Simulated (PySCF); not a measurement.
Stepwise substitution at one centre (In SiH3-N(CH3)2). All species are isolated molecules in the gas phase. One relaxed conformer stands for each flexible species; it need not be the lowest. Strings in code marks are SMILES.

The HOMO–LUMO gap from two functionals at the same geometries (B3LYP-D3(BJ)/def2-SVP), both in PySCF: PBE-D3(BJ)/def2-TZVP and B3LYP-D3(BJ)/def2-TZVP. B3LYP has the VWN-RPA correlation part, as in Gaussian. 

```
species                                                                                                          PBE-D3(BJ)/def2-TZVP (eV)
---------------------------------------------------------------------------------------------------------------  -------------------------
0 of 3 SiH3 replaced by N(CH3)2 (`[SiH3][In]([SiH3])[SiH3]`)                                                                          2.86
1 of 3 SiH3 replaced by N(CH3)2                                                                                                       2.49
2 of 3 SiH3 replaced by N(CH3)2 (`C[N](C)[In]([SiH3])[N](C)C` (C–N–In–Si torsion 13°, Si–In–N–C torsion -166°))                       2.67
3 of 3 SiH3 replaced by N(CH3)2                                                                                                       2.64
```

Task: What does B3LYP-D3(BJ)/def2-TZVP give for each?

Result: 
- 0 of 3 SiH3 replaced by N(CH3)2 (`[SiH3][In]([SiH3])[SiH3]`): 4.08
- 1 of 3 SiH3 replaced by N(CH3)2: 3.84
- 2 of 3 SiH3 replaced by N(CH3)2 (`C[N](C)[In]([SiH3])[N](C)C` (C–N–In–Si torsion 13°, Si–In–N–C torsion -166°)): 4.09
- 3 of 3 SiH3 replaced by N(CH3)2: 4.27
Over these rows, drawn at random from the members with no instability flagged (it was tested for open shells, ions and some series alone), PBE minus B3LYP-D3(BJ): mean -1.40 eV, from -1.63 eV to -1.21 eV.
